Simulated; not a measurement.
Es60+, configuration [Kr] 4d3.

Method: Dirac Kohn-Sham, PBE, spin-unpolarised, spherical densities, finite nucleus; open shells fill j = l - 1/2 first; Fermi nuclear charge, rms radius 5.85 fm (estimated from 0.836 A^(1/3) + 0.57 fm); computed with a radial shooting solver on a logarithmic mesh with Libxc functionals.

Energy parts (eV):
part                       energy
total                  -845344.82
kinetic                1101487.31
electron-nucleus      -2087732.23
Hartree                 151951.69
exchange-correlation    -11051.59

Orbitals (lengths in bohr, moments of r in powers of bohr; r(max) is where P^2 peaks):
orbital  occ.  eigenvalue (eV)  <1/r>    r(max)      <r^2>
1s1/2       2        -142065.6  140.5  0.007067  0.0002116
2s1/2       2        -30101.34  36.21   0.04324   0.003071
2p1/2       2        -29259.85  36.25   0.03012   0.002074
2p3/2       4        -23704.44  24.84   0.04000   0.003225
3s1/2       2        -10228.23  13.23    0.1220    0.01950
3p1/2       2        -9847.391  13.14    0.1122    0.01732
3p3/2       4        -8504.810  10.12    0.1311    0.02292
3d3/2       4        -7921.822  9.996    0.1001    0.01694
3d5/2       6        -7659.078  9.439    0.1050    0.01839
4s1/2       2        -4794.534  6.220    0.2594    0.07764
4p1/2       2        -4622.117  6.143    0.2533    0.07514
4p3/2       4        -4172.680  5.092    0.2832    0.09210
4d3/2       3        -3913.549  4.969    0.2659    0.08451
4d5/2       0        -3824.660  4.771    0.2736    0.08898
5s1/2       0        -2765.065  3.540    0.4630     0.2247
5p1/2       0        -2680.841  3.495    0.4618     0.2242
5p3/2       0        -2482.038  3.030    0.5027     0.2619

The highest occupied level is 4d3/2 at -3913.5 eV. For comparison, the ionisation energy in NIST's Atomic Spectra Database is 3947 eV (theoretical). In exact Kohn-Sham theory the highest level is minus the ionisation energy, but local and semilocal functionals leave it too shallow, through self-interaction and a potential that decays too fast; potentials with the right tail come closer. The density falls to 0.001 e/bohr^3 at r = 0.76 bohr.

Beside tabulated values, note that spin-unpolarised runs miss the spin-polarisation part of the exchange energy of open shells.

Time and hardware: the run behind this needed 0.1 s (wall time) on one thread (processor not recorded).
